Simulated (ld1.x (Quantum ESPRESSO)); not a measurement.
actinium: TM pseudisation with revPBE, scalar-relativistic reference atom.

* Element: Ac (Z = 89)
* Generator: ld1.x (Quantum ESPRESSO) 7.5
* Type: norm-conserving Troullier–Martins (Kleinman–Bylander form)
* Functional: revPBE
* Relativity: scalar-relativistic
* Frozen core: [Rn]
* Valence charge: 3
* Reference configuration: 6d1 7s1.75 7p0.25
* Partial waves: 7p (bound): rc 3.95 bohr; 6d (bound): rc 3.35 bohr; 5f channel at 0.2 Ry: rc 3.75 bohr; 7s (bound): rc 3.95 bohr
* Local potential: the s channel
* Core correction: a·sin(br)/r model core inside 1.80 bohr

All-electron outer shells of the reference configuration (revPBE, scalar-relativistic, ld1.x):

```json
{"shell": "6p", "level (eV)": "-20.44", "outermost node (bohr)": "0.95", "outermost maximum (bohr)": "1.75"}
{"shell": "7s", "level (eV)": "-4.10", "outermost node (bohr)": "1.90", "outermost maximum (bohr)": "3.76"}
{"shell": "6d", "level (eV)": "-2.46", "outermost node (bohr)": "1.17", "outermost maximum (bohr)": "2.62"}
{"shell": "7p", "level (eV)": "-1.32", "outermost node (bohr)": "2.40", "outermost maximum (bohr)": "5.20"}
```

Calculated quality:

* Cutoffs needed: 8 Ry and 8 Ry (the cutoffs (Ry, on a coarse ladder) from which the occupation-weighted sum of valence levels, in a spherical-Bessel basis at the reference potential, stays within 10 and 1 mRy of its value at 400 Ry)
* Ghost test: no extra level below or beside the all-electron valence levels (p, d, f, s tested) (spherical-Bessel basis up to 400 Ry, 20 bohr box)
* Largest excitation error: -74 meV (all-electron minus pseudo) for 6d1 7s0 7p0, out of 7 test configurations

Generation and tests took about 2.1 s on one core of a shared server CPU.
